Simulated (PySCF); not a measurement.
C2H5Zn, doublet, geometry from GFN2-xTB (such geometries of metal compounds can be far from the true shape) (the spin is typed, not shown lowest); PBE0/6-31G*, IEF-PCM(water) run with PySCF.

Here is a job for PySCF.
```python
from pyscf import gto, scf, dft, solvent

mol = gto.Mole()
mol.atom = '''
    Zn    0.436159    0.704967    0.497403
    C    -0.022510   -1.218253   -0.526155
    C    -1.406435   -1.164168   -1.134267
    H     0.051036   -2.010322    0.218548
    H     0.739031   -1.371355   -1.290342
    H    -1.483721   -0.366389   -1.873445
    H    -2.168552   -1.002417   -0.371494
    H    -1.648897   -2.104011   -1.642814
'''
mol.basis = '6-31g*'
mol.charge = 0
mol.spin = 1
mol.verbose = 4
mol.build()

mf = dft.UKS(mol)
mf.xc = 'pbe0'
mf = mf.PCM()
mf.with_solvent.method = 'IEF-PCM'
mf.with_solvent.eps = 78.3553
mf.kernel()
```

It wrote (shortened):

```
PySCF version 2.14.0

[INPUT] verbose = 4
[INPUT] num. atoms = 8
[INPUT] num. electrons = 47
[INPUT] charge = 0
[INPUT] spin (= nelec alpha-beta = 2S) = 1
[INPUT] symmetry False subgroup None
[INPUT] Mole.unit = angstrom
[INPUT] Symbol           X                Y                Z      unit          X                Y                Z       unit  Magmom
[INPUT]  1 Zn     0.436159000000   0.704967000000   0.497403000000 AA    0.824221056764   1.332194556856   0.939955443537 Bohr   0.0
[INPUT]  2 C     -0.022510000000  -1.218253000000  -0.526155000000 AA   -0.042537735064  -2.302164520430  -0.994288849071 Bohr   0.0
[INPUT]  3 C     -1.406435000000  -1.164168000000  -1.134267000000 AA   -2.657776962003  -2.199958682983  -2.143453982132 Bohr   0.0
[INPUT]  4 H      0.051036000000  -2.010322000000   0.218548000000 AA    0.096444062493  -3.798958002188   0.412995865071 Bohr   0.0
[INPUT]  5 H      0.739031000000  -1.371355000000  -1.290342000000 AA    1.396566187563  -2.591485369553  -2.438392987024 Bohr   0.0
[INPUT]  6 H     -1.483721000000  -0.366389000000  -1.873445000000 AA   -2.803826335266  -0.692374865053  -3.540297959436 Bohr   0.0
[INPUT]  7 H     -2.168552000000  -1.002417000000  -0.371494000000 AA   -4.097969366878  -1.894293592608  -0.702021916919 Bohr   0.0
[INPUT]  8 H     -1.648897000000  -2.104011000000  -1.642814000000 AA   -3.115963737617  -3.976004553072  -3.104468533601 Bohr   0.0

nuclear repulsion = 135.683715574689
number of shells = 34
number of NR pGTOs = 171
number of NR cGTOs = 72
basis = 6-31g*
ecp = {}

******** <class 'pyscf.solvent._attach_solvent.PCMUKS'> ********
method = PCMUKS
initial guess = minao
damping factor = 0
level_shift factor = 0
DIIS = <class 'pyscf.scf.diis.CDIIS'>
diis_start_cycle = 1
diis_space = 8
diis_damp = 0
SCF conv_tol = 1e-09
SCF conv_tol_grad = None
SCF max_cycles = 50
direct_scf = True
direct_scf_tol = 1e-13
number electrons alpha = 24  beta = 23
XC library pyscf.dft.libxc version 7.1.2
    S. Lehtola, C. Steigemann, M. J. T. Oliveira, and M. A. L. Marques,  SoftwareX 7, 1–5 (2018)
XC functionals = pbe0
    C. Adamo and V. Barone,  J. Chem. Phys. 110, 6158 (1999)
    M. Ernzerhof and G. E. Scuseria,  J. Chem. Phys. 110, 5029 (1999)
radial grids:
    Treutler-Ahlrichs [JCP 102, 346 (1995); DOI:10.1063/1.469408] (M4) radial grids

becke partition: Becke, JCP 88, 2547 (1988); DOI:10.1063/1.454033
pruning grids: <function nwchem_prune>
grids dens level: 3
symmetrized grids: False
atomic radii adjust function: <function treutler_atomic_radii_adjust>
small_rho_cutoff = 0
******** <class 'pyscf.solvent.pcm.PCM'> (In testing) ********

WARN: PCM is an experimental feature. It is still in testing.
Features and APIs may be changed in the future.

lebedev_order = 29 (302 grids per sphere)
eps = 78.3553
frozen = False
Set gradient conv threshold to 3.16228e-05
tot grids = 97920
PCM E_diel = -0.00466780922676418
Solvent Energy = -0.00466780922676418
init E= -1857.4532222287

PCM E_diel = -0.0203064861824813
Solvent Energy = -0.0203064861824813
cycle= 1 E= -1857.82739345234  delta_E= -0.374  |g|= 0.284  |ddm|= 1.63
PCM E_diel = -0.00637876572275632
Solvent Energy = -0.00637876572275632
cycle= 2 E= -1857.79271612329  delta_E= 0.0347  |g|= 0.383  |ddm|= 0.701
PCM E_diel = -0.00970852249749002
Solvent Energy = -0.00970852249749002
cycle= 3 E= -1857.87869055333  delta_E= -0.086  |g|= 0.0248  |ddm|= 0.38
PCM E_diel = -0.00930591664634332
Solvent Energy = -0.00930591664634332
cycle= 4 E= -1857.87902147018  delta_E= -0.000331  |g|= 0.0177  |ddm|= 0.0448
PCM E_diel = -0.0093218200965601
Solvent Energy = -0.0093218200965601
cycle= 5 E= -1857.87917774952  delta_E= -0.000156  |g|= 0.00301  |ddm|= 0.0222
PCM E_diel = -0.00926662925197063
Solvent Energy = -0.00926662925197063
cycle= 6 E= -1857.87918626776  delta_E= -8.52e-06  |g|= 0.00167  |ddm|= 0.00873
PCM E_diel = -0.00925010570855815
Solvent Energy = -0.00925010570855815
cycle= 7 E= -1857.87918755927  delta_E= -1.29e-06  |g|= 0.000537  |ddm|= 0.00247
PCM E_diel = -0.00924353785036969
Solvent Energy = -0.00924353785036969
cycle= 8 E= -1857.87918777048  delta_E= -2.11e-07  |g|= 0.000109  |ddm|= 0.000897
PCM E_diel = -0.00923774182528458
Solvent Energy = -0.00923774182528458
cycle= 9 E= -1857.87918780538  delta_E= -3.49e-08  |g|= 2.81e-05  |ddm|= 0.000489
PCM E_diel = -0.00923579225765962
Solvent Energy = -0.00923579225765962
cycle= 10 E= -1857.87918780848  delta_E= -3.11e-09  |g|= 6.73e-06  |ddm|= 0.000173
PCM E_diel = -0.00923544276206927
Solvent Energy = -0.00923544276206927
cycle= 11 E= -1857.87918780863  delta_E= -1.48e-10  |g|= 1.8e-06  |ddm|= 3.78e-05
PCM E_diel = -0.00923537705146021
Solvent Energy = -0.00923537705146021
Extra cycle  E= -1857.87918780864  delta_E= -1e-11  |g|= 1.25e-06  |ddm|= 6.22e-06
converged SCF energy = -1857.87918780864  <S^2> = 0.75922027  2S+1 = 2.0091991
```
